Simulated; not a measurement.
Q: The mean radii <r> (bohr) of the occupied orbitals of an atom or ion are listed with their occupations. Method: scalar-relativistic Kohn-Sham, PBEsol, spin-polarised, spherical densities, finite nucleus; Fermi nuclear charge, rms radius of each element as measured or else 0.836 A^(1/3) + 0.57 fm; computed with a radial shooting solver on a logarithmic mesh with Libxc functionals.

orbital  occ.      <r>
1s          2  0.01260
2s          2  0.05284
2p          6  0.04998
3s          2   0.1363
3p          6   0.1416
3d         10   0.1291
4s          2   0.2912
4p          6   0.3144
4d         10   0.3225
4f         14   0.3088
5s          2   0.5520

Name the element and its charge. Open shells, if any, are filled with parallel spins first.

A: Z = 97, berkelium, charge +35: Bk35+ in [Kr] 4d10 4f14 5s2. The 1s radius gives Z: for a bare nucleus <r> = (2 gamma + 1)/(2Z) with gamma = sqrt(1 - (Z/c)^2), 0.01244 bohr for Z = 97, and screening makes it slightly larger (0.01260 here). The occupations add up to 62, and the charge is Z minus that.

Run time: the run behind this needed 0.3 s of wall time on one thread of Arm Neoverse N1. The host was shared with other jobs, which can slow a run.
